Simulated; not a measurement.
Relaxation of SiCl2(OH)2 (start shape: square pyramidal with the centre at the apex). Method: B3LYP (VWN5)-D3(BJ)/def2-TZVP, restricted.

Input:
```yaml
crystal:
  periodic: [false, false, false]
  atoms:
    - { symbol: Si, position_ang: [-0.2829, -0.1767, 0.7123] }
    - { symbol: O, position_ang: [1.2702, -0.1767, -0.0119] }
    - { symbol: H, position_ang: [2.0133, -0.1767, 0.6116] }
    - { symbol: O, position_ang: [-0.2829, 1.3764, -0.0119] }
    - { symbol: H, position_ang: [-0.2829, 1.3764, -0.9819] }
    - { symbol: Cl, position_ang: [-2.1519, -0.1767, -0.1592] }
    - { symbol: Cl, position_ang: [-0.2829, -2.0457, -0.1592] }
basis:
  gaussian: { orbitals: def2-TZVP }
hamiltonian:
  xc: b3lyp5
  dispersion: d3bj
magnetization:
  spin_polarized: false
relax:
  f_tol: 0.004
  max_steps: 150
  escape_saddle: false
```

Output:

```
[...]
relax step  11: F+E_penalty+E_count = -37052.98070319 eV  Δ(F+E_penalty+E_count) = -2.572e-1 eV  max|allowed force component| = 3.674e-1 eV/Å  Δτ_max = 0.2000 Å  (31 SCF iters, accepted)
these checks for a lower state are left out or cut short: starts, cluster_reference, orbital_swaps, neighbouring_geometries, increment
integrals: 0.12 GiB planned
1177 factors; their error is unknown
mean field: 0.99 GiB planned
mean field -37052.67303179 eV, -1361.6606187145 hartree, gradient 1.3e-5 eV, S^2 0.000000; 0 other end points of the search recorded, 0 dependent functions left out
the calculation of the forces begins
reference -37052.67328380 eV, -1361.6606279757 hartree; 33, 33 occupied and 152, 152 virtual orbitals, 1177 factors
relax step  12: F+E_penalty+E_count = -37053.02836489 eV  Δ(F+E_penalty+E_count) = -4.766e-2 eV  max|allowed force component| = 1.587e-1 eV/Å  Δτ_max = 0.0860 Å  (31 SCF iters, accepted)
these checks for a lower state are left out or cut short: starts, cluster_reference, orbital_swaps, neighbouring_geometries, increment
integrals: 0.12 GiB planned
1177 factors; their error is unknown
mean field: 0.99 GiB planned
mean field evaluation 128: about -37052.6841 eV, gradient 2.5e-1 eV
mean field -37052.68412999 eV, -1361.6610265657 hartree, gradient 1.0e-5 eV, S^2 0.000000; 0 other end points of the search recorded, 0 dependent functions left out
the calculation of the forces begins
reference -37052.68438165 eV, -1361.6610358143 hartree; 33, 33 occupied and 152, 152 virtual orbitals, 1177 factors
relax step  13: F+E_penalty+E_count = -37053.03991614 eV  Δ(F+E_penalty+E_count) = -1.155e-2 eV  max|allowed force component| = 1.283e-1 eV/Å  Δτ_max = 0.0518 Å  (31 SCF iters, accepted)
these checks for a lower state are left out or cut short: starts, cluster_reference, orbital_swaps, neighbouring_geometries, increment
integrals: 0.12 GiB planned
1177 factors; their error is unknown
mean field: 0.99 GiB planned
mean field -37052.68907017 eV, -1361.6612081141 hartree, gradient 9.9e-6 eV, S^2 0.000000; 0 other end points of the search recorded, 0 dependent functions left out
the calculation of the forces begins
reference -37052.68932149 eV, -1361.6612173498 hartree; 33, 33 occupied and 152, 152 virtual orbitals, 1177 factors
relax step  14: F+E_penalty+E_count = -37053.04506186 eV  Δ(F+E_penalty+E_count) = -5.146e-3 eV  max|allowed force component| = 1.529e-1 eV/Å  Δτ_max = 0.0435 Å  (31 SCF iters, accepted)
these checks for a lower state are left out or cut short: starts, cluster_reference, orbital_swaps, neighbouring_geometries, increment
integrals: 0.12 GiB planned
1177 factors; their error is unknown
mean field: 0.99 GiB planned
mean field -37052.67010951 eV, -1361.6605113228 hartree, gradient 8.9e-6 eV, S^2 0.000000; 0 other end points of the search recorded, 0 dependent functions left out
the calculation of the forces begins
reference -37052.67036210 eV, -1361.6605206052 hartree; 33, 33 occupied and 152, 152 virtual orbitals, 1177 factors
relax step  15: F+E_penalty+E_count = -37053.02732814 eV  Δ(F+E_penalty+E_count) = +1.773e-2 eV  max|allowed force component| = 1.197e0 eV/Å  Δτ_max = 0.1978 Å  (37 SCF iters, rejected (line search))
these checks for a lower state are left out or cut short: starts, cluster_reference, orbital_swaps, neighbouring_geometries, increment
integrals: 0.12 GiB planned
1177 factors; their error is unknown
mean field: 0.99 GiB planned
mean field -37052.70208368 eV, -1361.6616863517 hartree, gradient 1.2e-5 eV, S^2 0.000000; 0 other end points of the search recorded, 0 dependent functions left out
the calculation of the forces begins
reference -37052.70233461 eV, -1361.6616955732 hartree; 33, 33 occupied and 152, 152 virtual orbitals, 1177 factors
relax step  16: F+E_penalty+E_count = -37053.05891470 eV  Δ(F+E_penalty+E_count) = -1.385e-2 eV  max|allowed force component| = 6.205e-2 eV/Å  Δτ_max = 0.0989 Å  (30 SCF iters, accepted)
these checks for a lower state are left out or cut short: starts, cluster_reference, orbital_swaps, neighbouring_geometries, increment
integrals: 0.12 GiB planned
1177 factors; their error is unknown
mean field: 0.99 GiB planned
mean field evaluation 160: about -37052.7061 eV, gradient 1.0e-5 eV
mean field -37052.70605127 eV, -1361.6618321578 hartree, gradient 1.0e-5 eV, S^2 0.000000; 0 other end points of the search recorded, 0 dependent functions left out
the calculation of the forces begins
reference -37052.70630207 eV, -1361.6618413746 hartree; 33, 33 occupied and 152, 152 virtual orbitals, 1177 factors
relax step  17: F+E_penalty+E_count = -37053.06405794 eV  Δ(F+E_penalty+E_count) = -5.143e-3 eV  max|allowed force component| = 1.091e-2 eV/Å  Δτ_max = 0.0725 Å  (31 SCF iters, accepted)
these checks for a lower state are left out or cut short: starts, cluster_reference, orbital_swaps, neighbouring_geometries, increment
integrals: 0.12 GiB planned
1177 factors; their error is unknown
mean field: 0.99 GiB planned
mean field -37052.70641614 eV, -1361.6618455667 hartree, gradient 1.0e-5 eV, S^2 0.000000; 0 other end points of the search recorded, 0 dependent functions left out
the calculation of the forces begins
reference -37052.70666697 eV, -1361.6618547846 hartree; 33, 33 occupied and 152, 152 virtual orbitals, 1177 factors
relax step  18: F+E_penalty+E_count = -37053.06439441 eV  Δ(F+E_penalty+E_count) = -3.365e-4 eV  max|allowed force component| = 2.509e-2 eV/Å  Δτ_max = 0.0284 Å  (32 SCF iters, accepted)
these checks for a lower state are left out or cut short: starts, cluster_reference, orbital_swaps, neighbouring_geometries, increment
integrals: 0.12 GiB planned
1177 factors; their error is unknown
mean field: 0.99 GiB planned
mean field -37052.70653255 eV, -1361.6618498448 hartree, gradient 9.9e-6 eV, S^2 0.000000; 0 other end points of the search recorded, 0 dependent functions left out
the calculation of the forces begins
reference -37052.70678346 eV, -1361.6618590656 hartree; 33, 33 occupied and 152, 152 virtual orbitals, 1177 factors
relax step  19: F+E_penalty+E_count = -37053.06447660 eV  Δ(F+E_penalty+E_count) = -8.220e-5 eV  max|allowed force component| = 1.274e-2 eV/Å  Δτ_max = 0.0189 Å  (32 SCF iters, accepted)
these checks for a lower state are left out or cut short: starts, cluster_reference, orbital_swaps, neighbouring_geometries, increment
integrals: 0.12 GiB planned
1177 factors; their error is unknown
mean field: 0.99 GiB planned
mean field -37052.70642581 eV, -1361.6618459219 hartree, gradient 9.9e-6 eV, S^2 0.000000; 0 other end points of the search recorded, 0 dependent functions left out
the calculation of the forces begins
reference -37052.70667671 eV, -1361.6618551424 hartree; 33, 33 occupied and 152, 152 virtual orbitals, 1177 factors
relax step  20: F+E_penalty+E_count = -37053.06448722 eV  Δ(F+E_penalty+E_count) = -1.062e-5 eV  max|allowed force component| = 1.073e-2 eV/Å  Δτ_max = 0.0025 Å  (33 SCF iters, accepted)
these checks for a lower state are left out or cut short: starts, cluster_reference, orbital_swaps, neighbouring_geometries, increment
integrals: 0.12 GiB planned
1177 factors; their error is unknown
mean field: 0.99 GiB planned
mean field -37052.70645811 eV, -1361.6618471090 hartree, gradient 9.6e-6 eV, S^2 0.000000; 0 other end points of the search recorded, 0 dependent functions left out
the calculation of the forces begins
reference -37052.70670899 eV, -1361.6618563287 hartree; 33, 33 occupied and 152, 152 virtual orbitals, 1177 factors
relax step  21: F+E_penalty+E_count = -37053.06449732 eV  Δ(F+E_penalty+E_count) = -1.010e-5 eV  max|allowed force component| = 3.707e-4 eV/Å  Δτ_max = 0.0012 Å  (23 SCF iters, accepted)
integrals: 0.12 GiB planned
1177 factors; their error is unknown
mean field: 0.99 GiB planned
mean field evaluation 192: about -37024.4704 eV, gradient 1.3e2 eV
mean field -37052.70645811 eV, -1361.6618471090 hartree, gradient 9.5e-6 eV, S^2 0.000000; 1 other end points of the search recorded, 0 dependent functions left out
the calculation of the forces begins
reference -37052.70670899 eV, -1361.6618563287 hartree; 33, 33 occupied and 152, 152 virtual orbitals, 1177 factors
Total energy: -37053.06474820 eV, -1361.6750140272 hartree
Atom 0 at    -0.224267    -0.219587     0.015672 Å, force    -0.000327    -0.000319    -0.000013 eV/Å
Atom 1 at     1.226338    -0.385204     0.733413 Å, force     0.000310     0.000331     0.000063 eV/Å
Atom 2 at     1.422431     0.169274     1.494551 Å, force    -0.000018    -0.000008    -0.000020 eV/Å
Atom 3 at    -0.413870     1.180832    -0.790371 Å, force     0.000371     0.000295    -0.000051 eV/Å
Atom 4 at     0.088417     1.310305    -1.600414 Å, force    -0.000029     0.000013    -0.000019 eV/Å
Atom 5 at    -1.723096    -0.244823     1.400841 Å, force    -0.000238    -0.000049     0.000265 eV/Å
Atom 6 at    -0.375953    -1.810496    -1.253892 Å, force    -0.000067    -0.000263    -0.000225 eV/Å
Dipole moment:     0.312699     0.306204    -0.021920 e Å
```

Vibrations at the relaxed geometry, end of the output:

```
the calculation of the forces begins
reference -37052.70676383 eV, -1361.6618583441 hartree; 33, 33 occupied and 152, 152 virtual orbitals, 1177 factors
Total energy: -37053.06474306 eV, -1361.6750138381 hartree
Atom 0 at    -0.224268    -0.219587     0.015672 Å, force    -0.000336    -0.000182     0.000076 eV/Å
Atom 1 at     1.226338    -0.385204     0.733413 Å, force     0.000192     0.000340     0.000022 eV/Å
Atom 2 at     1.422431     0.169274     1.494551 Å, force     0.000079    -0.000037     0.000045 eV/Å
Atom 3 at    -0.413870     1.180832    -0.790371 Å, force     0.000344     0.000319    -0.000142 eV/Å
Atom 4 at     0.088417     1.310305    -1.600414 Å, force    -0.000007    -0.000040    -0.000008 eV/Å
Atom 5 at    -1.723096    -0.244823     1.400841 Å, force    -0.000209    -0.000115     0.000260 eV/Å
Atom 6 at    -0.375953    -1.810496    -1.253892 Å, force    -0.000063    -0.000285    -0.000253 eV/Å
Dipole moment:     0.312701     0.306207    -0.021920 e Å
Vibrations: 140.57 185.68 188.51 258.48 278.39 301.19 331.57 501.46 586.75 792.51 848.82 902.60 984.07 3852.92 3855.62 cm⁻¹, zero-point energy 0.868457 eV
```

Outcome: the intended bonds are there, in a shape that is tetrahedral; minimum. Another start of this set ends 0.72 kcal/mol lower at this level (tetrahedral; that end against this one: sorted bond angles differing by up to 8°; H–O–Si–O torsions 159° against 70°; C2). Bonds are judged by distance (1.2 times the sum of covalent radii, 1.32 for bridging hydrogen, 1.5 where pieces are held stiffly; atoms across a flat four-ring of two O, N, S or halogen bridges, and doubly bridged s-block atoms, are not joined).
